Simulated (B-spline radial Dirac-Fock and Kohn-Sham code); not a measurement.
Scattering functions of Re⁶⁶⁺

System: Re⁶⁶⁺, configuration [He] 2s2 2p5.

These are calculated numbers from a radial B-spline solver; the model is Dirac-Fock orbitals of the configuration average with a finite nucleus. f₀ is the Fourier transform of the spherical electron density, S the Waller-Hartree incoherent function, and s = sin θ/λ.

```csv
s (Å⁻¹),f₀,S
0,9.000,0.000
0.06,8.999,0.001
0.07,8.999,0.002
0.09,8.998,0.003
0.11,8.996,0.004
0.13,8.995,0.006
0.16,8.992,0.009
0.19,8.989,0.013
0.23,8.984,0.019
0.29,8.975,0.031
0.35,8.963,0.044
0.42,8.947,0.064
0.52,8.920,0.098
0.63,8.882,0.143
0.77,8.825,0.212
0.94,8.741,0.313
1.14,8.622,0.455
1.4,8.439,0.672
1.7,8.190,0.964
2.08,7.825,1.385
2.53,7.339,1.932
3.09,6.681,2.649
3.77,5.855,3.509
```

f₀ starts at the number of electrons, 9. The sum of ⟨r²⟩ over the electrons is 0.04062 bohr².
